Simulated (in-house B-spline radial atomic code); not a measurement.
Whole-atom quantities along the 69-electron series, configuration [Xe] 4f14 5d1. Breit and QED terms are first order and not part of the total energy; the density at the nucleus is averaged over the nuclear charge. Computed with an all-electron radial atomic-structure program (B-spline basis): Dirac-Hartree-Fock, average of the configuration, finite nuclei.

```json
{"ion": "Hf3+", "Z": "72", "E/Z² (Eh)": "-2.9104", "Σ<r²> (bohr²)": "33.463", "n(0)/Z³ (bohr⁻³)": "2.9851", "Lamb diamagnetic shielding (ppm)": "9247.96", "repulsion over attraction": "0.14813", "Breit energy (eV)": "417", "self-energy (eV)": "343.16", "vacuum polarisation (eV)": "-60.097", "Dirac less non-relativistic energy (Eh)": "-767.47"}
{"ion": "Ta4+", "Z": "73", "E/Z² (Eh)": "-2.93", "Σ<r²> (bohr²)": "30.016", "n(0)/Z³ (bohr⁻³)": "3.1035", "Lamb diamagnetic shielding (ppm)": "9444.34", "repulsion over attraction": "0.14698", "Breit energy (eV)": "437.51", "self-energy (eV)": "361.72", "vacuum polarisation (eV)": "-64.263", "Dirac less non-relativistic energy (Eh)": "-816.82"}
{"ion": "W5+", "Z": "74", "E/Z² (Eh)": "-2.9495", "Σ<r²> (bohr²)": "27.299", "n(0)/Z³ (bohr⁻³)": "3.226", "Lamb diamagnetic shielding (ppm)": "9642.13", "repulsion over attraction": "0.14576", "Breit energy (eV)": "458.77", "self-energy (eV)": "381.12", "vacuum polarisation (eV)": "-68.687", "Dirac less non-relativistic energy (Eh)": "-868.72"}
{"ion": "Re6+", "Z": "75", "E/Z² (Eh)": "?", "Σ<r²> (bohr²)": "?", "n(0)/Z³ (bohr⁻³)": "?", "Lamb diamagnetic shielding (ppm)": "?", "repulsion over attraction": "?", "Breit energy (eV)": "?", "self-energy (eV)": "?", "vacuum polarisation (eV)": "?", "Dirac less non-relativistic energy (Eh)": "?"}
{"ion": "Os7+", "Z": "76", "E/Z² (Eh)": "-2.9883", "Σ<r²> (bohr²)": "23.154", "n(0)/Z³ (bohr⁻³)": "3.487", "Lamb diamagnetic shielding (ppm)": "10042.6", "repulsion over attraction": "0.1432", "Breit energy (eV)": "503.6", "self-energy (eV)": "422.55", "vacuum polarisation (eV)": "-78.373", "Dirac less non-relativistic energy (Eh)": "-980.64"}
{"ion": "Ir8+", "Z": "77", "E/Z² (Eh)": "-3.0075", "Σ<r²> (bohr²)": "21.509", "n(0)/Z³ (bohr⁻³)": "3.6361", "Lamb diamagnetic shielding (ppm)": "10245.7", "repulsion over attraction": "0.14187", "Breit energy (eV)": "527.21", "self-energy (eV)": "444.66", "vacuum polarisation (eV)": "-83.683", "Dirac less non-relativistic energy (Eh)": "-1040.93"}
{"ion": "Pt9+", "Z": "78", "E/Z² (Eh)": "-3.0267", "Σ<r²> (bohr²)": "20.068", "n(0)/Z³ (bohr⁻³)": "3.7849", "Lamb diamagnetic shielding (ppm)": "10450.7", "repulsion over attraction": "0.14052", "Breit energy (eV)": "551.64", "self-energy (eV)": "467.74", "vacuum polarisation (eV)": "-89.314", "Dirac less non-relativistic energy (Eh)": "-1104.21"}
{"ion": "Au10+", "Z": "79", "E/Z² (Eh)": "-3.0458", "Σ<r²> (bohr²)": "18.792", "n(0)/Z³ (bohr⁻³)": "3.9456", "Lamb diamagnetic shielding (ppm)": "10657.8", "repulsion over attraction": "0.13915", "Breit energy (eV)": "576.91", "self-energy (eV)": "491.85", "vacuum polarisation (eV)": "-95.301", "Dirac less non-relativistic energy (Eh)": "-1170.65"}
{"ion": "Hg11+", "Z": "80", "E/Z² (Eh)": "?", "Σ<r²> (bohr²)": "?", "n(0)/Z³ (bohr⁻³)": "?", "Lamb diamagnetic shielding (ppm)": "?", "repulsion over attraction": "?", "Breit energy (eV)": "?", "self-energy (eV)": "?", "vacuum polarisation (eV)": "?", "Dirac less non-relativistic energy (Eh)": "?"}
{"ion": "Tl12+", "Z": "81", "E/Z² (Eh)": "-3.0839", "Σ<r²> (bohr²)": "16.627", "n(0)/Z³ (bohr⁻³)": "4.2885", "Lamb diamagnetic shielding (ppm)": "11078.9", "repulsion over attraction": "0.13638", "Breit energy (eV)": "630.07", "self-energy (eV)": "543.33", "vacuum polarisation (eV)": "-108.41", "Dirac less non-relativistic energy (Eh)": "-1313.47"}
{"ion": "Pb13+", "Z": "82", "E/Z² (Eh)": "-3.1028", "Σ<r²> (bohr²)": "15.699", "n(0)/Z³ (bohr⁻³)": "4.4722", "Lamb diamagnetic shielding (ppm)": "11293", "repulsion over attraction": "0.13498", "Breit energy (eV)": "658", "self-energy (eV)": "570.79", "vacuum polarisation (eV)": "-115.58", "Dirac less non-relativistic energy (Eh)": "-1390.13"}
{"ion": "Bi14+", "Z": "83", "E/Z² (Eh)": "-3.1217", "Σ<r²> (bohr²)": "14.855", "n(0)/Z³ (bohr⁻³)": "4.6681", "Lamb diamagnetic shielding (ppm)": "11509.8", "repulsion over attraction": "0.13358", "Breit energy (eV)": "686.86", "self-energy (eV)": "599.47", "vacuum polarisation (eV)": "-123.21", "Dirac less non-relativistic energy (Eh)": "-1470.5"}
{"ion": "Po15+", "Z": "84", "E/Z² (Eh)": "-3.1406", "Σ<r²> (bohr²)": "14.084", "n(0)/Z³ (bohr⁻³)": "4.8662", "Lamb diamagnetic shielding (ppm)": "11729.2", "repulsion over attraction": "0.13217", "Breit energy (eV)": "716.68", "self-energy (eV)": "629.4", "vacuum polarisation (eV)": "-131.3", "Dirac less non-relativistic energy (Eh)": "-1554.68"}
{"ion": "At16+", "Z": "85", "E/Z² (Eh)": "-3.1595", "Σ<r²> (bohr²)": "13.376", "n(0)/Z³ (bohr⁻³)": "5.1031", "Lamb diamagnetic shielding (ppm)": "11951.6", "repulsion over attraction": "0.13076", "Breit energy (eV)": "747.49", "self-energy (eV)": "660.65", "vacuum polarisation (eV)": "-139.95", "Dirac less non-relativistic energy (Eh)": "-1643.02"}
{"ion": "Rn17+", "Z": "86", "E/Z² (Eh)": "-3.1782", "Σ<r²> (bohr²)": "12.725", "n(0)/Z³ (bohr⁻³)": "5.2745", "Lamb diamagnetic shielding (ppm)": "12176.4", "repulsion over attraction": "0.12936", "Breit energy (eV)": "779.27", "self-energy (eV)": "693.25", "vacuum polarisation (eV)": "-148.98", "Dirac less non-relativistic energy (Eh)": "-1735.11"}
{"ion": "Fr18+", "Z": "87", "E/Z² (Eh)": "-3.1971", "Σ<r²> (bohr²)": "12.123", "n(0)/Z³ (bohr⁻³)": "5.5235", "Lamb diamagnetic shielding (ppm)": "12404.8", "repulsion over attraction": "0.12795", "Breit energy (eV)": "812.12", "self-energy (eV)": "727.3", "vacuum polarisation (eV)": "-158.73", "Dirac less non-relativistic energy (Eh)": "-1831.9"}
{"ion": "Ra19+", "Z": "88", "E/Z² (Eh)": "-3.2159", "Σ<r²> (bohr²)": "11.565", "n(0)/Z³ (bohr⁻³)": "5.776", "Lamb diamagnetic shielding (ppm)": "12636.4", "repulsion over attraction": "0.12654", "Breit energy (eV)": "846.03", "self-energy (eV)": "762.87", "vacuum polarisation (eV)": "-169.07", "Dirac less non-relativistic energy (Eh)": "-1933.16"}
{"ion": "Ac20+", "Z": "89", "E/Z² (Eh)": "-3.2347", "Σ<r²> (bohr²)": "11.047", "n(0)/Z³ (bohr⁻³)": "6.0863", "Lamb diamagnetic shielding (ppm)": "12871.8", "repulsion over attraction": "0.12514", "Breit energy (eV)": "881.07", "self-energy (eV)": "800.05", "vacuum polarisation (eV)": "-180.17", "Dirac less non-relativistic energy (Eh)": "-2039.41"}
{"ion": "Th21+", "Z": "90", "E/Z² (Eh)": "-3.2535", "Σ<r²> (bohr²)": "10.564", "n(0)/Z³ (bohr⁻³)": "6.3189", "Lamb diamagnetic shielding (ppm)": "13109.8", "repulsion over attraction": "0.12374", "Breit energy (eV)": "917.17", "self-energy (eV)": "838.86", "vacuum polarisation (eV)": "-191.75", "Dirac less non-relativistic energy (Eh)": "-2150"}
{"ion": "Pa22+", "Z": "91", "E/Z² (Eh)": "-3.2725", "Σ<r²> (bohr²)": "10.114", "n(0)/Z³ (bohr⁻³)": "6.6887", "Lamb diamagnetic shielding (ppm)": "13352.8", "repulsion over attraction": "0.12234", "Breit energy (eV)": "954.51", "self-energy (eV)": "879.46", "vacuum polarisation (eV)": "-204.4", "Dirac less non-relativistic energy (Eh)": "-2266.47"}
{"ion": "U23+", "Z": "92", "E/Z² (Eh)": "-3.2913", "Σ<r²> (bohr²)": "9.6924", "n(0)/Z³ (bohr⁻³)": "6.9204", "Lamb diamagnetic shielding (ppm)": "13598.1", "repulsion over attraction": "0.12095", "Breit energy (eV)": "992.93", "self-energy (eV)": "921.87", "vacuum polarisation (eV)": "-217.42", "Dirac less non-relativistic energy (Eh)": "-2387.28"}
{"ion": "Np24+", "Z": "93", "E/Z² (Eh)": "-3.3103", "Σ<r²> (bohr²)": "9.2974", "n(0)/Z³ (bohr⁻³)": "7.3567", "Lamb diamagnetic shielding (ppm)": "13849.4", "repulsion over attraction": "0.11955", "Breit energy (eV)": "1032.72", "self-energy (eV)": "966.31", "vacuum polarisation (eV)": "-231.85", "Dirac less non-relativistic energy (Eh)": "-2514.87"}
{"ion": "Pu25+", "Z": "94", "E/Z² (Eh)": "-3.3293", "Σ<r²> (bohr²)": "8.9267", "n(0)/Z³ (bohr⁻³)": "7.6201", "Lamb diamagnetic shielding (ppm)": "14103", "repulsion over attraction": "0.11818", "Breit energy (eV)": "1073.63", "self-energy (eV)": "1012.77", "vacuum polarisation (eV)": "-246.61", "Dirac less non-relativistic energy (Eh)": "-2646.97"}
{"ion": "Am26+", "Z": "95", "E/Z² (Eh)": "?", "Σ<r²> (bohr²)": "?", "n(0)/Z³ (bohr⁻³)": "?", "Lamb diamagnetic shielding (ppm)": "?", "repulsion over attraction": "?", "Breit energy (eV)": "?", "self-energy (eV)": "?", "vacuum polarisation (eV)": "?", "Dirac less non-relativistic energy (Eh)": "?"}
{"ion": "Cm27+", "Z": "96", "E/Z² (Eh)": "-3.3676", "Σ<r²> (bohr²)": "8.2495", "n(0)/Z³ (bohr⁻³)": "8.515", "Lamb diamagnetic shielding (ppm)": "14627.1", "repulsion over attraction": "0.11541", "Breit energy (eV)": "1159.63", "self-energy (eV)": "1112.28", "vacuum polarisation (eV)": "-280.12", "Dirac less non-relativistic energy (Eh)": "-2931.64"}
{"ion": "Bk28+", "Z": "97", "E/Z² (Eh)": "-3.3869", "Σ<r²> (bohr²)": "7.9396", "n(0)/Z³ (bohr⁻³)": "8.9736", "Lamb diamagnetic shielding (ppm)": "14896.2", "repulsion over attraction": "0.11403", "Breit energy (eV)": "1204.68", "self-energy (eV)": "1165.44", "vacuum polarisation (eV)": "-298.47", "Dirac less non-relativistic energy (Eh)": "-3083.54"}
```

Q: Fill in the row of Re6+.

A: E/Z² (Eh): -2.9689; Σ<r²> (bohr²): 25.057; n(0)/Z³ (bohr⁻³): 3.3575; Lamb diamagnetic shielding (ppm): 9841.52; repulsion over attraction: 0.1445; Breit energy (eV): 480.8; self-energy (eV): 401.38; vacuum polarisation (eV): -73.389; Dirac less non-relativistic energy (Eh): -923.31.

Q: Fill in the row of Hg11+.

A: E/Z² (Eh): -3.0649; Σ<r²> (bohr²): 17.652; n(0)/Z³ (bohr⁻³): 4.1099; Lamb diamagnetic shielding (ppm): 10867.2; repulsion over attraction: 0.13777; Breit energy (eV): 603.04; self-energy (eV): 517.03; vacuum polarisation (eV): -101.65; Dirac less non-relativistic energy (Eh): -1240.34.

Q: Fill in the row of Am26+.

A: E/Z² (Eh): -3.3484; Σ<r²> (bohr²): 8.578; n(0)/Z³ (bohr⁻³): 8.01; Lamb diamagnetic shielding (ppm): 14362.2; repulsion over attraction: 0.11679; Breit energy (eV): 1115.92; self-energy (eV): 1061.39; vacuum polarisation (eV): -262.67; Dirac less non-relativistic energy (Eh): -2785.82.

Q: With what power of Z does the column «self-energy (eV)» change over this range?

A: A fit of the logarithm of its size against log Z from Z = 72 to 97 has slope 4.10. One-loop self-energy scales as Z⁴F(Zα), where F varies slowly.

Time and hardware: 52 timed runs behind this took 0.08 to 2.4 s of wall time each (median 0.64 s), on one thread (processor not recorded).
